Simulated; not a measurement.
NbCp2(NCO)2 (C12H10N2NbO2). Charge 0, multiplicity 2. Geometry PBE-D4/def2-SVP.

Cartesian coordinates in Å:
```
Nb -0.022 0.035 -0.047
C 0.601 -2.223 0.445
C 1.121 -1.913 -0.851
C -0.002 -1.746 -1.729
C -1.190 -1.949 -0.981
C -0.833 -2.222 0.372
H 1.201 -2.466 1.328
H 2.177 -1.844 -1.136
H 0.047 -1.460 -2.785
H -2.211 -1.835 -1.361
H -1.529 -2.419 1.197
C 0.659 0.076 2.257
C -0.486 0.921 2.127
C -0.093 2.046 1.323
C 1.275 1.889 0.973
C 1.745 0.663 1.523
H 0.706 -0.843 2.852
H -1.474 0.762 2.574
H -0.746 2.863 0.999
H 1.847 2.557 0.320
H 2.758 0.254 1.418
N 0.736 1.026 -1.673
C 1.016 1.659 -2.666
O 1.326 2.274 -3.642
N -1.857 0.777 -0.572
C -2.876 1.307 -0.954
O -3.897 1.814 -1.311
```

In the def2 sets Nb takes a core potential, while STO-3G treats all electrons; there is no spin–orbit coupling. LC-ωPBE has ω = 0.4 bohr⁻¹. Single mean-field runs in def2-TZVP are fitted with def2-universal-jkfit.

(1) Estimate the α-spin orbital energies around the gap (eV) with HF/STO-3G, PBE-D4/def2-SVP, PBE0-D4/def2-SVP, LC-ωPBE/def2-TZVP, ωB97X-V/def2-TZVP.

Answers

(1) 
```json
{"orbital": "HOMO−5", "HF/STO-3G": "-8.85", "PBE-D4/def2-SVP": "-7.13", "PBE0-D4/def2-SVP": "-8.42", "LC-ωPBE/def2-TZVP": "-11.21", "ωB97X-V/def2-TZVP": "-10.83"}
{"orbital": "HOMO−4", "HF/STO-3G": "-8.84", "PBE-D4/def2-SVP": "-6.98", "PBE0-D4/def2-SVP": "-8.32", "LC-ωPBE/def2-TZVP": "-10.96", "ωB97X-V/def2-TZVP": "-10.58"}
{"orbital": "HOMO−3", "HF/STO-3G": "-6.52", "PBE-D4/def2-SVP": "-5.86", "PBE0-D4/def2-SVP": "-7.14", "LC-ωPBE/def2-TZVP": "-9.82", "ωB97X-V/def2-TZVP": "-9.46"}
{"orbital": "HOMO−2", "HF/STO-3G": "-6.42", "PBE-D4/def2-SVP": "-5.84", "PBE0-D4/def2-SVP": "-7.09", "LC-ωPBE/def2-TZVP": "-9.70", "ωB97X-V/def2-TZVP": "-9.35"}
{"orbital": "HOMO−1", "HF/STO-3G": "-6.25", "PBE-D4/def2-SVP": "-5.73", "PBE0-D4/def2-SVP": "-6.87", "LC-ωPBE/def2-TZVP": "-9.36", "ωB97X-V/def2-TZVP": "-9.03"}
{"orbital": "HOMO", "HF/STO-3G": "-5.14", "PBE-D4/def2-SVP": "-3.86", "PBE0-D4/def2-SVP": "-5.12", "LC-ωPBE/def2-TZVP": "-7.85", "ωB97X-V/def2-TZVP": "-7.42"}
{"orbital": "LUMO", "HF/STO-3G": "5.45", "PBE-D4/def2-SVP": "-2.02", "PBE0-D4/def2-SVP": "-1.23", "LC-ωPBE/def2-TZVP": "0.79", "ωB97X-V/def2-TZVP": "0.75"}
{"orbital": "LUMO+1", "HF/STO-3G": "6.01", "PBE-D4/def2-SVP": "-1.67", "PBE0-D4/def2-SVP": "-0.83", "LC-ωPBE/def2-TZVP": "1.24", "ωB97X-V/def2-TZVP": "1.20"}
{"orbital": "LUMO+2", "HF/STO-3G": "6.39", "PBE-D4/def2-SVP": "-1.60", "PBE0-D4/def2-SVP": "-0.77", "LC-ωPBE/def2-TZVP": "1.26", "ωB97X-V/def2-TZVP": "1.22"}
{"orbital": "LUMO+3", "HF/STO-3G": "6.52", "PBE-D4/def2-SVP": "-1.33", "PBE0-D4/def2-SVP": "-0.50", "LC-ωPBE/def2-TZVP": "1.43", "ωB97X-V/def2-TZVP": "1.33"}
{"orbital": "LUMO+4", "HF/STO-3G": "8.48", "PBE-D4/def2-SVP": "-0.36", "PBE0-D4/def2-SVP": "0.40", "LC-ωPBE/def2-TZVP": "1.87", "ωB97X-V/def2-TZVP": "1.76"}
{"orbital": "LUMO+5", "HF/STO-3G": "8.52", "PBE-D4/def2-SVP": "-0.27", "PBE0-D4/def2-SVP": "0.66", "LC-ωPBE/def2-TZVP": "2.06", "ωB97X-V/def2-TZVP": "1.93"}
{"orbital": "β HOMO", "HF/STO-3G": "-6.26", "PBE-D4/def2-SVP": "-5.71", "PBE0-D4/def2-SVP": "-6.86", "LC-ωPBE/def2-TZVP": "-9.36", "ωB97X-V/def2-TZVP": "-9.01"}
{"orbital": "β LUMO", "HF/STO-3G": "4.84", "PBE-D4/def2-SVP": "-3.17", "PBE0-D4/def2-SVP": "-2.35", "LC-ωPBE/def2-TZVP": "-0.25", "ωB97X-V/def2-TZVP": "-0.44"}
```

Time and hardware: 5 timed runs behind this (inputs of 27 atoms) took 5 to 11 s of wall time each (median 8 s), on one NVIDIA H100 GPU, with 2 threads of AMD EPYC 7R13. For example: PBE0-D4/def2-SVP single point, 6.5 s; PBE-D4/def2-SVP single point, 8 s; LC-wPBE/def2-TZVP single point, 9 s; wB97X-V/def2-TZVP single point, 11 s. Launch command: `dft run in.yaml --threads 2 --pin off --events-out ev --progress --plain --max-ram 32768MiB --backend cuda --devices 0, --max-vram 18GiB`. This isn't a like-for-like benchmark. The hosts and some GPUs were shared, and the program was a development build.
